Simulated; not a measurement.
fac-VBr3(py)3 (C₁₅H₁₅Br₃N₃V), 37 atoms. Hardware: 2 threads of AMD EPYC 7R13 on a shared host and a share (18 GiB) of an NVIDIA H100 80GB HBM3.

Correlated methods freeze 50 core orbitals; core or outer-core shells of V, Br are correlated, in sets that lack core-valence functions. Single mean-field runs in def2-SVP, def2-TZVP are fitted with def2-universal-jkfit.

(1) How many basis functions does each of these runs have, and roughly what does it cost? r2SCAN-D4/def2-TZVP, charge 1 doublet at the geometry of the charge 0 triplet, energy, from earlier orbitals; PBE0-D4/def2-TZVP, charge 0 triplet, energy, from earlier orbitals; BLYP-D4/def2-TZVP, charge -1 quartet at the geometry of the charge 0 triplet, energy, from earlier orbitals; r2SCAN-D4/def2-TZVP, charge 0 singlet, energy, from earlier orbitals; PBE-D4/def2-TZVP, charge 0 singlet, energy, from earlier orbitals; BLYP-D4/def2-TZVP, charge 0 singlet, energy, from earlier orbitals; BLYP-D4/def2-TZVP, charge 0 triplet, energy and forces, from earlier orbitals; PBE0-D4/def2-SVP, charge 0 triplet, energy, from earlier orbitals; PBE0-D4/def2-TZVP, charge 1 doublet at the geometry of the charge 0 triplet, energy; r2SCAN0-D4/def2-TZVP, charge 1 doublet at the geometry of the charge 0 triplet, energy, from earlier orbitals; PBE0-D4/def2-TZVP, charge 1 doublet, energy, from earlier orbitals; RPA@PBE/def2-SVP, charge 0 triplet, energy, from earlier orbitals.

Answers

(1) Other jobs shared the machine, so times can vary by a factor of up to 3. A dash marks memory too small to be measured apart from the calling script's.

```json
{"run": "BLYP-D4/def2-TZVP, charge 0 singlet, energy, from earlier orbitals", "functions": "837", "fitting or Cholesky vectors": "2688", "wall time": "14 s", "peak host memory (GiB)": "–"}
{"run": "PBE-D4/def2-TZVP, charge 0 singlet, energy, from earlier orbitals", "functions": "837", "fitting or Cholesky vectors": "2688", "wall time": "15 s", "peak host memory (GiB)": "–"}
{"run": "r2SCAN-D4/def2-TZVP, charge 0 singlet, energy, from earlier orbitals", "functions": "837", "fitting or Cholesky vectors": "2688", "wall time": "16 s", "peak host memory (GiB)": "–"}
{"run": "BLYP-D4/def2-TZVP, charge 0 triplet, energy and forces, from earlier orbitals", "functions": "837", "fitting or Cholesky vectors": "2688", "wall time": "16 s", "peak host memory (GiB)": "1.5"}
{"run": "PBE0-D4/def2-SVP, charge 0 triplet, energy, from earlier orbitals", "functions": "454", "fitting or Cholesky vectors": "2688", "wall time": "17 s", "peak host memory (GiB)": "–"}
{"run": "PBE0-D4/def2-TZVP, charge 0 triplet, energy, from earlier orbitals", "functions": "837", "fitting or Cholesky vectors": "2688", "wall time": "21 s", "peak host memory (GiB)": "1.5"}
{"run": "BLYP-D4/def2-TZVP, charge -1 quartet at the geometry of the charge 0 triplet, energy, from earlier orbitals", "functions": "837", "fitting or Cholesky vectors": "2688", "wall time": "21 s", "peak host memory (GiB)": "1.5"}
{"run": "RPA@PBE/def2-SVP, charge 0 triplet, energy, from earlier orbitals", "functions": "454", "fitting or Cholesky vectors": "4656", "wall time": "25 s", "peak host memory (GiB)": "2.7"}
{"run": "r2SCAN-D4/def2-TZVP, charge 1 doublet at the geometry of the charge 0 triplet, energy, from earlier orbitals", "functions": "837", "fitting or Cholesky vectors": "2688", "wall time": "29 s", "peak host memory (GiB)": "1.7"}
{"run": "PBE0-D4/def2-TZVP, charge 1 doublet, energy, from earlier orbitals", "functions": "837", "fitting or Cholesky vectors": "2688", "wall time": "41 s", "peak host memory (GiB)": "1.5"}
{"run": "PBE0-D4/def2-TZVP, charge 1 doublet at the geometry of the charge 0 triplet, energy", "functions": "837", "fitting or Cholesky vectors": "2688", "wall time": "44 s", "peak host memory (GiB)": "1.5"}
{"run": "r2SCAN0-D4/def2-TZVP, charge 1 doublet at the geometry of the charge 0 triplet, energy, from earlier orbitals", "functions": "837", "fitting or Cholesky vectors": "2688", "wall time": "44 s", "peak host memory (GiB)": "1.8"}
```
